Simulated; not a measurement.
Task: The table gives one normalised radial function P(r) = r R(r) of Cf23+ in [Xe] 4f14 5d7 (r in bohr). All-electron calculation, scalar-relativistic Kohn-Sham, PBE, spin-polarised, spherical densities, finite nucleus; open shells are filled with parallel spins first (spin-orbit coupling, left out, can overturn this in heavy ions); Fermi nuclear charge, rms radius 5.84 fm (estimated from 0.836 A^(1/3) + 0.57 fm). Program: a radial shooting solver on a logarithmic mesh with Libxc functionals.

r            P
0.0006681   0.0041
0.0008699   0.0062
0.001142    0.0094
0.001487    0.0143
0.001936    0.0215
0.002521    0.0324
0.003283    0.0484
0.004274    0.0718
0.00561     0.1065
0.007306    0.1533
0.009513    0.2152
0.01239     0.2913
0.01613     0.3747
0.021       0.4467
0.02757     0.4726
0.0359      0.4017
0.04674     0.1930
0.06086    -0.1463
0.07925    -0.5033
0.1032     -0.6480
0.1355     -0.3427
0.1764      0.3340
0.2297      0.8834
0.2991      0.6923
0.3894     -0.2803
0.5111     -1.3037
0.6656     -1.5024
0.8667     -0.9552
1.128      -0.3453
1.469      -0.0654
1.913      -0.0055

Which n and l does it have? It may be an empty orbital.

Result: n = 5, l = 1: the number of nodes gives n - l - 1 = 3, the rise at small r (about r^(l+1), flatter next to the nucleus through relativity) gives l, and the extent must fit the shell. The curve is that of 5p up; the table hardly tells the two spins apart. 5p up: eigenvalue -773.29 eV, 3 radial nodes at r = 0.0548, 0.156, 0.365 bohr, <r> = 0.634 bohr, 90 % of the charge inside 0.891 bohr.

Timing: the calculation behind this needed 0.29 s on one thread (processor not recorded).
